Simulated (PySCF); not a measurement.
Here is a job for PySCF.
```python
from pyscf import gto, scf, mcscf
import numpy

mol = gto.M(
    atom='''
B    -0.63096042    0.19639556    0.00019177
N     0.61830350   -0.31624432   -0.00197809
H    -1.98131429   -0.85576131   -0.02069190
H    -0.95785585    1.41264181    0.01640834
H     1.38003234    0.37423570    0.01120453
''',
    basis='cc-pvdz',
    charge=-1,
    verbose=3,
)

mf = scf.RHF(mol)
mf.kernel()
mc = mcscf.CASSCF(mf, 6, 6)
mc.fix_spin_(ss=0.0)
mc.kernel()
occ = numpy.linalg.eigvalsh(mc.fcisolver.make_rdm1(mc.ci, mc.ncas, mc.nelecas))[::-1]
ss = mc.fcisolver.spin_square(mc.ci, mc.ncas, mc.nelecas)[0]
print('natural occupations', occ.round(4), ' <S^2>', round(ss, 4))
```

Problem. What nuclear repulsion energy does PySCF with CASSCF(6,6)/cc-pVDZ give?

Solution. 25.8210 Eh

Problem. Estimate the SCF-reference Mulliken (on the basis functions themselves) charges in atom order that CASSCF(6,6)/cc-pVDZ returns for this input.

Solution. B1 -0.03, N2 -0.36, H3 -0.39, H4 -0.24, H5 0.02

Problem. Estimate the SCF-reference HOMO energy that CASSCF(6,6)/cc-pVDZ returns for this input.

Solution. -3.23 eV

Problem. What natural occupations of the active orbitals does CASSCF(6,6)/cc-pVDZ give?

Solution. 1.98, 1.95, 1.95, 0.05, 0.05, 0.02

Problem. What is the computed total energy (CASSCF(6,6)/cc-pVDZ)?

Solution. -80.8911 Eh

Problem. Predict the number of basis functions from CASSCF(6,6)/cc-pVDZ.

Solution. 43
